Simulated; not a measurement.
A set of 12 reactions (germylene extrusion), with CCSD(T)/CBS values in kJ/mol:

| reaction | ΔE |
| --- | --- |
| `[CH3][GeH]([NH2])[Cl]` → `[Cl][GeH]` + CH₃NH₂ | 217.1 |
| `C=[CH][GeH2][SiH3]` → `C=C[SiH3]` + `[GeH2]` | 176.3 |
| `O/C(F)=[CH]\[GeH3]` → `[GeH2]` + `C=C(O)F` | 166.3 |
| `[CH3][GeH2][F]` → H–F + `[CH3][GeH]` | 224.0 |
| `[GeH3][CH]1O[SiH2]O1` → `C1O[SiH2]O1` + `[GeH2]` | 140.8 |
| `C[O][GeH]([F])[F]` → `C[O][Ge][F]` + H–F | 98.1 |
| `C=N[CH](F)[GeH3]` → `C=NCF` + `[GeH2]` | 127.6 |
| `C=C=[CH][GeH3]` → `C=C=C` + `[GeH2]` | 169.0 |
| `C[S][GeH2][SiH3]` → `CS[SiH3]` + `[GeH2]` | 178.3 |
| `C[O][GeH]([F])[F]` → F₂ + `C[O][GeH]` | 792.8 |
| `[CH3][GeH]([NH2])[Cl]` → `[CH3][Ge][Cl]` + NH₃ | 124.2 |
| `C#[C][GeH]([NH2])[SH]` → `C#C` + `[NH2][Ge][SH]` | 49.5 |

Program: an electronic-structure code. Geometries: PBE0-D4/def2-TZVP. ΔE: electronic, gas phase. CCSD(T)/CBS adds triple-zeta CCSD(T) − MP2 to the extrapolated MP2 energy (def2 sets, frozen cores). This one scheme is used for every species. Functionals use def2-TZVPP. B3LYP here is the variant with VWN-RPA as its local correlation; programs differ in this. For Ge outer-core shells are correlated without core-valence functions, which leaves a few kJ/mol of doubt a bond. Scalar relativity is left out up to krypton. One conformer a species, not always the lowest.

Task: Give the mean, mean absolute and largest difference (level minus CCSD(T)/CBS, kJ/mol) for: PBE-D4, B2PLYP, PBE, r2SCAN, PBE0, B3LYP, HF/def2-TZVPP, MP2/def2-TZVPP, SCS-MP2/def2-TZVPP, HF/def2-QZVPP, MP2/def2-QZVPP, SCS-MP2/def2-QZVPP, HF/CBS(def2), MP2/CBS(def2). (An estimate is asked.)

Result: The calculation gave: 
```
             level   mean  mean absolute  largest
            PBE-D4  -10.9           12.2    -62.1
            B2PLYP   -9.1            9.7    -14.1
               PBE  -18.0           18.0    -66.1
            r2SCAN    8.2            9.4     20.9
              PBE0   -3.0            5.0    -19.9
             B3LYP  -30.3           30.3    -43.5
     HF/def2-TZVPP  -13.5           28.4     52.4
    MP2/def2-TZVPP   24.5           24.5     44.8
SCS-MP2/def2-TZVPP   10.6           10.6     21.4
     HF/def2-QZVPP  -14.2           30.3     58.2
    MP2/def2-QZVPP   19.9           19.9     46.9
SCS-MP2/def2-QZVPP    7.3            8.0     25.6
      HF/CBS(def2)  -14.2           30.6     59.0
     MP2/CBS(def2)   16.9           16.9     44.9
```

The largest T1 diagnostic in the set is 0.016, for `C[O][GeH]` (customary mark 0.02).

CCSD(T)/CBS is a level of theory with its own doubt, and the functionals carry their triple-zeta basis error, so these figures describe this set and don't rank the functionals.

Wall times of runs on species here (2 to 12 atoms): PBE-D4/def2-TZVPP single point (28 runs), 0.2 to 4.2 s each on 2 to 4 threads; PBE0-D4/def2-TZVPP single point (28 runs), 0.15 to 5.5 s each on 2 to 4 threads; CCSD(T)/def2-QZVPP single point (8 runs), 0.75 s to 1.9 min each on 2 to 4 threads, plus one NVIDIA H100 GPU for one of the runs; MP2/def2-QZVPP single point (20 runs), 4.9 to 40 s each on 2 to 4 threads; CCSD(T)/def2-TZVPP single point (28 runs), 0.25 s to 6.4 min each on 2 to 4 threads; PBE0-D4/def2-TZVP vibrational analysis (22 runs), 1.2 s to 4.5 min each on 2 to 4 threads. They ran on various AMD EPYC, Arm Neoverse and Intel Xeon processors (where recorded). Some hosts and some GPUs were shared, so the times are rough. The program was a development build.
